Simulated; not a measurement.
Results of a calculation; reference values are marked as such.
Bi+, 82 electrons, occupied as [Hg] 6p2. Level of theory: Dirac Kohn-Sham, PBE, spin-unpolarised, spherical densities, finite nucleus; open shells fill j = l - 1/2 first; Fermi nuclear charge, rms radius 5.5211 fm (a radial shooting solver on a logarithmic mesh with Libxc functionals).

Spin-orbit splittings of the eigenvalues, e(l+1/2) - e(l-1/2), with zeta = 2 splitting/(2l+1) and mean radii in bohr:

| shell | occ. | splitting (eV) | zeta (eV) | <r> j=l-1/2 | <r> j=l+1/2 |
|---|---|---|---|---|---|
| 2p | 6 | 2319 | 1546 | 0.05388 | 0.06293 |
| 3p | 6 | 519.3 | 346.2 | 0.1615 | 0.1780 |
| 3d | 10 | 110.1 | 44.04 | 0.1545 | 0.1595 |
| 4p | 6 | 128.0 | 85.31 | 0.3778 | 0.4124 |
| 4d | 10 | 23.89 | 9.556 | 0.4161 | 0.4271 |
| 4f | 14 | 5.490 | 1.569 | 0.4380 | 0.4442 |
| 5p | 6 | 24.63 | 16.42 | 0.8856 | 0.9752 |
| 5d | 10 | 2.997 | 1.199 | 1.210 | 1.254 |
| 6p | 2 | 2.231 | 1.487 | 2.601 | 2.936 |

The calculation behind this took 0.21 s of wall time on one thread (processor not recorded).
